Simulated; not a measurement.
Reaction (ligand exchange at a Ge–O bond): `FC(F)(F)[O][GeH3]` + `NB(O)F` → `NB(F)[O][GeH3]` + `OC(F)(F)F`

Calculated with an electronic-structure code (gas phase, PBE0-D4/def2-TZVP geometries, no zero-point term in ΔE). CCSD(T)/CBS is the MP2 limit (def2-TZVPP, def2-QZVPP) plus CCSD(T) − MP2 in def2-TZVPP, frozen cores. For Ge outer-core shells are correlated without core-valence functions, which leaves a few kJ/mol of doubt a bond. Scalar relativity is left out up to krypton. One conformer a species, not always the lowest.

`FC(F)(F)[O][GeH3]`:

Z-matrix (Å, degrees):
```
C
F 1 1.351
F 1 1.345 2 106.0
F 1 1.329 2 107.5 3 114.7
O 1 1.319 2 112.6 3 -123.6
Ge 5 1.819 1 122.0 2 45.7
H 6 1.530 5 107.1 1 -79.4
H 6 1.530 5 107.7 1 42.2
H 6 1.527 5 101.7 1 161.8
```

`NB(O)F`:

Z-matrix (Å, degrees):
```
N
B 1 1.406
H 1 1.004 2 121.1
H 1 1.003 2 124.7 3 180.0
O 2 1.363 1 125.7 3 -180.0
F 2 1.337 1 118.3 3 0.0
H 5 0.957 2 114.6 1 0.0
```

`NB(F)[O][GeH3]`:

```xyz
10

N    -2.075   -0.484    0.573
B    -0.745   -0.049    0.502
F    -0.221    0.587    1.574
O     0.020   -0.246   -0.599
Ge    1.722    0.280   -0.763
H    -2.647   -0.341    1.384
H    -2.521   -0.961   -0.188
H     2.564   -0.417    0.315
H     2.117   -0.177   -2.171
H     1.786    1.808   -0.626
```

`OC(F)(F)F`:

Cartesian coordinates in Å:
```
O 0.722 0.490 -0.654
C -0.051 -0.258 0.146
F -0.235 0.307 1.347
F 0.531 -1.429 0.316
F -1.271 -0.458 -0.371
H 0.304 1.348 -0.784
```

| level | ΔE (kcal/mol) |
| --- | --- |
| HF/def2-TZVPP | -1.4 |
| SCS-MP2/def2-QZVPP | -0.8 |

(1) What does CCSD(T)/CBS give? (Best estimate.)

Largest T1 diagnostic among the species: 0.012.

## Answers

(1) The calculation gave: -0.6 kcal/mol. The listed levels differ from it by -0.8, -0.2 kcal/mol.

CCSD(T)/CBS has its own doubt, a few kJ/mol and more with outer-core shells, so smaller differences from it don't rank the levels.

Wall times of runs on species here (6 to 10 atoms): PBE0-D4/def2-TZVPP single point (4 runs), 1.5 to 3.6 s each; MP2/def2-QZVPP single point (4 runs), 8.5 to 28 s each; PBE0-D4/def2-TZVP relaxation (4 runs), 12 to 54 s each; PBE0-D4/def2-TZVP vibrational analysis (3 runs), 46 s to 3.1 min each; CCSD(T)/def2-TZVPP single point (4 runs), 26 s to 6.7 min each. They ran on 2 to 4 threads of Arm Neoverse V1 or Intel Xeon Platinum 8559C (where recorded). Some hosts were shared, and the program was a development build.
